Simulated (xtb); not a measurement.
C2H6B3O3 (SMILES CB1O[B]OB(C)O1), doublet, geometry from GFN2-xTB, atoms displaced at random by about 0.06 Å a coordinate; GFN2-xTB run with xtb 6.7.1.

This input is right and runs as meant.

xtb was given this input:
```
$ xtb mol.xyz --gfn 2 --chrg 0 --uhf 1 --opt --json

# file mol.xyz
14

C     -2.48817276    -0.96479283     0.50196231
B     -1.15789948    -0.15896596     0.14421678
O     -1.01306175     1.24046881     0.08851865
B      0.05291950     1.83706801    -0.17802800
O      1.19470878     1.06297305    -0.34827110
B      1.19459338    -0.28647958    -0.10537669
C      2.44133196    -1.15601645    -0.26958827
O      0.07682637    -1.03124909     0.05324633
H     -3.40876373    -0.31051051     0.50647445
H     -2.79651470    -1.67923979    -0.12861471
H     -2.43562426    -1.31582527     1.52125108
H      2.56327671    -1.76832472     0.40966826
H      3.35775098    -0.40976220    -0.39724661
H      2.57319879    -1.71195136    -1.29121532
```

It converges to -23.42094 Eh.

Edit:
```diff
-$ xtb mol.xyz --gfn 2 --chrg 0 --uhf 1 --opt --json
+$ xtb mol.xyz --gfn 2 --chrg 0 --uhf 1 --opt --gnf2 --json
```

Task: What happens when this is run?

Result: An option is misspelt. The program ignores the option; the run is otherwise unchanged.

Edit:
```diff
-$ xtb mol.xyz --gfn 2 --chrg 0 --uhf 1 --opt --json
+$ xtb mol.xyz --gfn 3 --chrg 0 --uhf 1 --opt --json
```

Task: What happens when this is run?

Result: --gfn 3 names no method. The program accepts it and gives the same energy as the correct input, -23.42094 Eh, so here the slip does no harm.

Edit:
```diff
-$ xtb mol.xyz --gfn 2 --chrg 0 --uhf 1 --opt --json
+$ xtb mol.xyz --gfn 2 --chrg 0 --uhf 1 --opt --iterations 3 --json
```

Task: Predict the outcome of the edited job.

Result: --iterations 3 is too few SCF cycles. The run doesn't converge: `-1- scf: Self consistent charge iterator did not converge`.
